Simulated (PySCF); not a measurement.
# A survey of 29Si NMR shifts

Method: σ from GIAO-PBE0/pcSseg-1, structure optimised with GFN2-xTB, in PySCF 2.14 (non-relativistic Hamiltonian, rapidly exchanging positions averaged, in vacuum, one conformer).

Shieldings were converted by a linear fit to measured shifts: 29Si (scatter 8.9 ppm rms, 25.8 ppm with the 6 outliers that the fit left out vs TMS, solution or neat liquid). Occasional misses reach two or three times the rms, and more in compound classes unlike the fitted ones.

(1) Give the 29Si shifts of `C=CNC(=O)[SiH2]N`, `C[Si@@H](P)[Si@H](P)O[SiH3]`, `FC[C@H](F)[SiH2]C1CCCC1`.

(2) Order these by 29Si shift, lowest first.
A. CC(C)(C)[C@H]([SiH3])/C(F)=C/F
B. CC(=O)C1=CC=C(Cl)[SiH2]1
C. C=C[SiH2]C(F)(F)C(C)(C)C
D. N#CCC(=O)O[SiH3]

Answers

(1) 
```json
{"compound": "C=CNC(=O)[SiH2]N", "environment": "silicon bonded to C, N, 2 H", "δ (ppm)": "-49.8"}
{"compound": "[CH3:1][Si@@H:2]([PH2:3])[Si@H:4]([PH2:5])[O:6][SiH3:7]", "environment": "Si4: silicon bonded to O, P, Si, H", "δ (ppm)": "-7.2"}
{"compound": "[CH3:1][Si@@H:2]([PH2:3])[Si@H:4]([PH2:5])[O:6][SiH3:7]", "environment": "Si7: silicon bonded to O, 3 H", "δ (ppm)": "-40.6"}
{"compound": "[CH3:1][Si@@H:2]([PH2:3])[Si@H:4]([PH2:5])[O:6][SiH3:7]", "environment": "Si2: silicon bonded to C, P, Si, H", "δ (ppm)": "-46.9"}
{"compound": "FC[C@H](F)[SiH2]C1CCCC1", "environment": "silicon bonded to 2 C, 2 H", "δ (ppm)": "-42.6"}
```

(2) A (-67.6 ppm, silicon bonded to C, 3 H), C (-57.6 ppm, silicon bonded to 2 C, 2 H), B (-45.9 ppm, silicon bonded to 2 C, 2 H, in a 5-membered ring), D (-35.8 ppm, silicon bonded to O, 3 H).

Timing: 7 timed runs behind this (PBE0/pcSseg-1 NMR shielding; inputs of 12 to 24 atoms) took 24 s to 2.1 min of wall time each (median 64 s), on one thread of various AMD EPYC, Arm Neoverse and Intel Xeon processors. The hosts were shared, so the times are rough.
